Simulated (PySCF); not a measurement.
## Core binding energy against partial charge

Cu(hfac)(C2H2), C7H3CuF6O2 (singlet state).
Bonds: Cu1–O2, Cu1–O14, Cu1–C16, Cu1–C17, O2–C3, C3–C4, C3–C8, C4–F5, C4–F6, C4–F7, C8–C9, C9–C10, C9–O14, C10–F11, C10–F12, C10–F13, C16–C17. Hydrogens: H15 on C8; H18 on C16; H19 on C17.

Binding energies: delta-SCF UKS SCAN, pcX-2 on the ionised atom (unc-x2c-TZVPall on a metal), pcseg-1 elsewhere, spin-free X2C in PySCF. Charges: PBE0/pcSseg-1 (pcSseg-2 on Cu) ground-state density, for the ionised atom.

| atom | environment | C 1s (eV) | Mulliken (e) | IAO (e) | Hirshfeld (e) | ESP (e) |
| --- | --- | --- | --- | --- | --- | --- |
| C8 | carbon bonded to 2 C and H | 290.65 | -0.285 | -0.365 | -0.148 | -0.881 |
| C16 | carbon bonded to C, Cu and H | 291.55 | -0.067 | -0.303 | -0.084 | -0.290 |
| C3 | carbon bonded to 2 C and O | 293.32 | +0.230 | +0.291 | +0.093 | +0.710 |
| C4 | carbon bonded to C and 3 F | 298.19 | +0.865 | +0.787 | +0.251 | +0.392 |

Problem. How well does each charge scheme correlate with the binding energies over these sites?

Solution. Mulliken: r = 0.99, slope 6.7 eV per e; IAO: r = 0.97, slope 6.0 eV per e; Hirshfeld: r = 0.96, slope 18.0 eV per e; ESP: r = 0.67, slope 3.2 eV per e. On 4 points no scheme stands out.

Problem. The point-charge model writes a binding energy as kq + V + constant, with V the potential of the other atoms' charges at the site. What does it give with the Hirshfeld charges?

Solution. V = Σ 14.40 eV Å × q/r over all other atoms: +1.66 eV at C8, +2.25 eV at C16, -1.85 eV at C3, -3.08 eV at C4. Fitting binding energy − V to q gives k = 31.9 eV per e and leaves an rms residual of 0.72 eV, against 0.77 eV for the fit on q alone. The model has no term for differences in relaxation between sites.

Spin contamination (⟨S²⟩ against 0.75 for a pure doublet) is marked for C 1s of C3/C9 (0.91), which makes this value less certain. Isolated species at its PBE0-D3(BJ)/def2-SVP geometry, gas phase. Metal 2p energies of this one-determinant scheme are less reliable than its 1s energies.

Run times: of two timed runs behind this (inputs of 19 atoms), the shorter needed 92 s of wall time and the longer 96 s, on 2 threads of Intel Xeon 6975P-C. For example: PBE0/pcSseg-1 Cu:pcSseg-2 NMR shielding, 92 s. The hosts were shared with other jobs.
